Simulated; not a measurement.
`C#CC[SeH]` + `B1O[SiH2]1` → `[SeH][SiH]1BO1` + `C#CC`  (formal exchange of groups at the Se–C bond)

Computed with an electronic-structure code on PBE0-D4/def2-TZVP structures; ΔE is electronic, products minus reactants. CCSD(T)/CBS adds triple-zeta CCSD(T) − MP2 to the extrapolated MP2 energy (def2 sets, frozen cores). This one scheme is used for every species. DFT in def2-TZVPP. B3LYP here is the variant with VWN-RPA as its local correlation; programs differ in this. HSE06 is defined as in plane-wave codes. For Se outer-core shells are correlated without core-valence functions, which leaves a few kJ/mol of doubt a bond. Scalar relativity is left out up to krypton. Each species was taken in one conformer, which may not be the lowest.

```tsv
level	ΔE (kJ/mol)	difference from CCSD(T)/CBS
LDA (SPW92)	-130.1	-2.3
PBE-D4	-128.4	-0.6
BLYP-D4	-120.5	7.3
r2SCAN-D4	-132.6	-4.8
B97M-V	-129.5	-1.7
PBE0-D4	-131.5	-3.7
B3LYP-D4	-124.6	3.2
r2SCANh-D4	-133.4	-5.6
r2SCAN0-D4	-134.5	-6.7
HSE06-D4	-131.6	-3.8
BHLYP-D4	-128.5	-0.7
CAM-B3LYP-D4	-124.9	2.9
B2PLYP	-125.0	2.8
PBE-QIDH	-131.1	-3.3
revPBE	-127.8	0.0
BLYP	-121.3	6.5
r2SCAN	-132.7	-4.9
PBE0	-131.4	-3.6
B3LYP	-124.7	3.1
r2SCANh	-133.5	-5.7
r2SCAN0	-134.5	-6.7
HSE06	-131.5	-3.7
BHLYP	-127.2	0.6
CAM-B3LYP	-124.7	3.1
LC-ωPBE	-131.0	-3.2
RPA@PBE/def2-TZVPP	-113.3	14.5
HF/def2-SVP	-127.7	0.1
MP2/def2-SVP	-126.9	0.9
CCSD/def2-SVP	-123.8	4.0
CCSD(T)/def2-SVP	-123.2	4.6
MP2/def2-TZVPP	-124.8	3.0
SCS-MP2/def2-TZVPP	-120.2	7.6
CCSD/def2-TZVPP	-122.4	5.4
CCSD(T)/def2-TZVPP	-122.2	5.6
HF/def2-QZVPP	-125.7	2.1
MP2/def2-QZVPP	-127.9	-0.1
SCS-MP2/def2-QZVPP	-123.1	4.7
HF/CBS(def2)	-125.7	2.1
MP2/CBS(def2)	-130.4	-2.6
CCSD/CBS(def2)	-127.9	-0.1
CCSD(T)/CBS	-127.8	0
```

Problem. What do rigid-rotor, harmonic-oscillator terms from PBE0-D4/def2-TZVP frequencies (298.15 K, 1 bar) make of the CCSD(T)/CBS value? (Best estimate.)

Solution. The calculation gave: ΔZPE = +5.8 kJ/mol, ΔH = -120.9 kJ/mol, ΔS = -9 J/(mol·K), ΔG = -118.1 kJ/mol.

Largest T1 diagnostic among the species: 0.017.

From BLYP to BHLYP (50 % exact exchange), in def2-TZVPP and without D4, ΔE moves by −5.9 kJ/mol. Leaving LDA and LC-ωPBE aside and taking each functional with its dispersion term where it has one, the values spread over 14.0 kJ/mol, from r2SCAN0-D4 to BLYP-D4.

CCSD(T)/CBS has its own doubt, a few kJ/mol and more with outer-core shells, so smaller differences from it don't rank the levels.

Wall-clock times of runs on species here (6 to 8 atoms): BLYP-D4/def2-TZVPP single point (4 runs), 0.6 to 2.6 s each on 2 to 4 threads; PBE0-D4/def2-TZVPP single point (4 runs), 0.75 to 3.7 s each on 2 to 4 threads; CAM-B3LYP-D4/def2-TZVPP single point (4 runs), 0.85 to 4.1 s each on 2 to 4 threads; r2SCAN0-D4/def2-TZVPP single point (4 runs), 1.4 to 6 s each on 2 to 4 threads; MP2/def2-QZVPP single point (3 runs), 7 to 25 s each on 2 threads; PBE0-D4/def2-TZVP vibrational analysis (4 runs), 21 s to 2.4 min each on 2 to 4 threads. They ran on Arm Neoverse V1 or Arm Neoverse V2. The hosts were shared with other jobs. The program was a development build.
